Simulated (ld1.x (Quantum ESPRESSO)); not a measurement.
indium (In): variants of one RRKJ potential

Base potential:

ld1.x (Quantum ESPRESSO) 7.5 input, shortened:

```
&input
   title='In', zed=49., rel=1, dft='REVPBE', iswitch=3,
   config='[Kr] 4d10 5s2 5p1'
 /
 &inputp
   pseudotype=2, tm=.false., lloc=0,
   nlcc=.false.
 /
2
5P  2  1   1.00   0.00  2.80  2.80  0.0
5S  1  0   2.00   0.00  1.95  1.95  0.0
 &test
   configts(1)='5s2 5p1'
 /
```

Cutoffs, loose and tight: the cutoffs (Ry, on a coarse ladder) from which the occupation-weighted sum of valence levels, in a spherical-Bessel basis at the reference potential, stays within 10 and 1 mRy of its value at 400 Ry. They do not see the model core or the augmentation charge, which bear on the density cutoff. Test errors are all-electron minus pseudo excitation energies from the reference, over the configurations 5s2 5p0; 5s1 5p0; 5s2 5p0.5; 5s1 5p2; 5s1 5p1; 5s0 5p3; 5s2 5p1.3. A dash means not determined; rows that change the core or the reference have their own tests. The largest error is taken over the tests solved by every variant that gives reliable tests at all: 5s1 5p0; 5s1 5p1; 5s1 5p2; 5s2 5p0; 5s2 5p0.5.

Cutoffs are not given where the Bessel-basis levels miss the radial ones by over 6 mRy, ghosts where they miss by over 20 mRy; a channel whose overlap is not positive is not tested.

```csv
change,outcome,"cutoff, loose","cutoff, tight",bound ghosts,largest test error (meV)
base,generated,18 Ry,30 Ry,none,+38
local potential all-electron potential smoothed inside 1.65 bohr (lloc = -2),failed: compute_phi: phi has nodes before r_c,–,–,–,–
core correction a·sin(br)/r model core inside 2.42 bohr,generated,18 Ry,30 Ry,none,-233
wave 5p (bound): rc 2.80 bohr becomes 5p (bound): rc 2.54 bohr,failed: compute_phi: phi has nodes before r_c,–,–,–,–
"all radii scaled by about 1.17 (s 2.28, p 3.28 bohr)",generated,15 Ry,25 Ry,none,+35
functional LDA (PZ),generated,18 Ry,30 Ry,none,+163
fully relativistic,generated,18 Ry,30 Ry,none,+43
"type ultrasoft; waves now 5s (bound): rcut 1.70, rcutus 1.95 bohr; 5s channel at 1.45 Ry: rcut 1.70, rcutus 1.95 bohr; 5p (bound): rcut 2.45, rcutus 2.80 bohr; 5p channel at 5.1 Ry: rcut 2.45, rcutus 2.80 bohr; local potential all-electron potential smoothed inside 1.55 bohr (lloc = -2); augmentation built from norm-conserving waves at rcut, not smoothed further",generated,–,–,not determined,+27
"core [Kr], valence charge 13; reference 4d10 5s2 5p1; waves now 5s (bound): rc 2.20 bohr; 5p (bound): rc 0.95 bohr; 4d (bound): rc 1.40 bohr; local potential the d channel",failed: compute_phi: phi has nodes before r_c,–,–,–,–
"all radii scaled by about 0.93 (s 1.82, p 2.62 bohr)",failed: compute_phi: phi has nodes before r_c,–,–,–,–
```

Question: What comes out with this change to the base: wave 5s (bound): rc 1.95 bohr becomes 5s (bound): rc 1.56 bohr?

Answer: outcome: generated; cutoff, loose: 35 Ry; cutoff, tight: 120 Ry; bound ghosts: none; largest test error (meV): +51.

Cost: 11 timed runs behind this (4 unconverged or failed) lasted 0.15 to 1.8 s of wall time each (median 1.6 s), on one thread (processor not recorded).
